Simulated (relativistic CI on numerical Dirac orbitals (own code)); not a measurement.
# Energy levels of Ra⁷⁶⁺

Method of calculation: Dirac-Coulomb-Breit CI, separate exchange-only KLI orbitals for each configuration, model QED, unscaled Slater integrals (own radial code, finite nucleus).

Configurations in the expansion (outside the closed core [Ne]): 3s², 3s3p, 3p², 3s3d, 3d², 3p3d, 3p4s, 3d4s, 3s4s, 3s4p, 3s4d, 3s4f, 3s5s, 3s5p, 4s², 3s5d. Levels of other configurations are missing.

```tsv
No.	Configuration	Term	J	E (10³ cm⁻¹)	%	Next component (%)	Lifetime (s)
1	3s²	¹S	0	0.0	99		
2	3s3p	³P°	0	1506.1	100		
3	3s3p	³P°	1	1673.1	70	30 ¹P°	3.30e-11
4	3p²	³P	0	3576.7	68	32 ¹S	5.19e-12
5	3s3p	³P°	2	8396.9	100		3.46e-10
6	3s3p	¹P°	1	8774.4	70	30 ³P°	7.58e-14
7	3p²	¹D	2	10270.8	50	25 ³P	5.58e-13
8	3p²	³P	1	10317.6	100		1.04e-13
9	3s3d	³D	1	10542.9	100		1.29e-13
10	3s3d	³D	2	10720.5	57	19 ¹D	6.66e-14
11	3s3d	³D	3	12032.7	100		1.68e-12
12	3p3d	³F°	2	12155.7	75	20 ¹D°	1.32e-11
13	3s3d	¹D	2	12203.4	67	31 ³D	9.25e-13
14	3p3d	³D°	1	12526.1	51	31 ¹P°	9.97e-14
15	3p3d	³P°	2	13848.4	48	35 ³D°	1.50e-12
16	3p3d	³F°	3	13886.2	48	30 ¹F°	1.96e-12
17	3p²	³P	2	17274.4	65	34 ¹D	5.22e-14
18	3p²	¹S	0	17474.4	67	32 ³P	5.28e-14
19	3p3d	³D°	2	19191.9	52	23 ¹D°	5.94e-14
20	3p3d	³F°	3	19291.2	51	37 ¹F°	6.32e-14
21	3p3d	³P°	0	19294.1	100		5.78e-14
22	3p3d	³P°	1	19296.8	57	38 ³D°	5.83e-14
23	3p3d	³F°	4	20564.8	100		1.12e-13
24	3p3d	³P°	2	20681.0	45	43 ¹D°	9.91e-14
25	3p3d	³D°	3	20860.9	66	33 ¹F°	9.88e-14
26	3p3d	¹P°	1	20993.1	63	26 ³P°	9.17e-14
27	3d²	³F	2	21229.9	71	25 ¹D	6.85e-14
28	3d²	³P	0	21508.1	66	34 ¹S	6.36e-14
29	3d²	³F	3	22676.2	100		1.29e-13
30	3d²	³P	2	22795.6	50	27 ¹D	1.21e-13
```

Energies count from the lowest computed level; ° marks odd parity; lifetimes are radiative, by E1, M1, E2, M2 decay to levels of this space only; some are left blank where a channel outside the calculation adds to the decay or the decay crosses a small, uncertain gap.

The mean weight of the leading LS term, summed over parents, in these 30 levels is 72 %, and that of the leading jj configuration (from the same eigenvectors) 98 %, so jj coupling describes them better and the LS labels are nominal.

At this charge energies of transitions that change n are usually good to better than 1 %, and those within a shell (Δn = 0) to a few per cent.

LS names give the leading component of a level, which can be under half, so a name can repeat, a term be missing and a line seem to break the LS rules.

Run time: the calculation behind this needed 0.44 s on one thread (processor not recorded).
